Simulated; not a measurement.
Al6+, configuration [He] 2s2 2p3.

Method: Dirac Kohn-Sham, BLYP, spin-unpolarised, spherical densities, point nucleus; open shells fill j = l - 1/2 first; computed with a radial shooting solver on a logarithmic mesh with Libxc functionals.

Energy parts (hartree):
| part | energy |
|---|---|
| total | -223.44262 |
| kinetic | 224.16446 |
| electron-nucleus | -493.98868 |
| Hartree | 60.59715 |
| exchange-correlation | -14.21554 |

Orbitals (lengths in bohr, moments of r in powers of bohr; r(max) is where P^2 peaks):
orbital,occ.,eigenvalue (hartree),<r>,<r^2>,r(max),small-component weight
1s1/2,2,-62.24341,0.1199,0.01935,0.07830,2.12e-03
2s1/2,2,-9.21942,0.5678,0.3806,0.4705,3.52e-04
2p1/2,2,-7.97754,0.5136,0.3246,0.3910,3.35e-04
2p3/2,1,-7.95566,0.5151,0.3264,0.3923,3.34e-04
3s1/2,0,-3.18430,1.515,2.598,1.418,1.04e-04
3p1/2,0,-2.84755,1.535,2.703,1.432,9.65e-05
3p3/2,0,-2.84337,1.538,2.710,1.435,9.63e-05

The highest occupied level is 2p3/2 at -216.48 eV. Summed over all electrons, <r^2> = 1.776 bohr^2, which gives a Langevin (diamagnetic) susceptibility term of -1.41 x 10^-6 cm^3/mol. The density falls to 0.001 e/bohr^3 at r = 1.63 bohr. For comparison, the ionisation energy in NIST's Atomic Spectra Database is 241.8 eV (semi-empirical). In exact Kohn-Sham theory the highest level is minus the ionisation energy, but local and semilocal functionals leave it too shallow, through self-interaction and a potential that decays too fast; potentials with the right tail come closer.

Beside tabulated values, note that spin-unpolarised runs miss the spin-polarisation part of the exchange energy of open shells.

The calculation behind this took 0.05 s of wall time on one thread (processor not recorded).
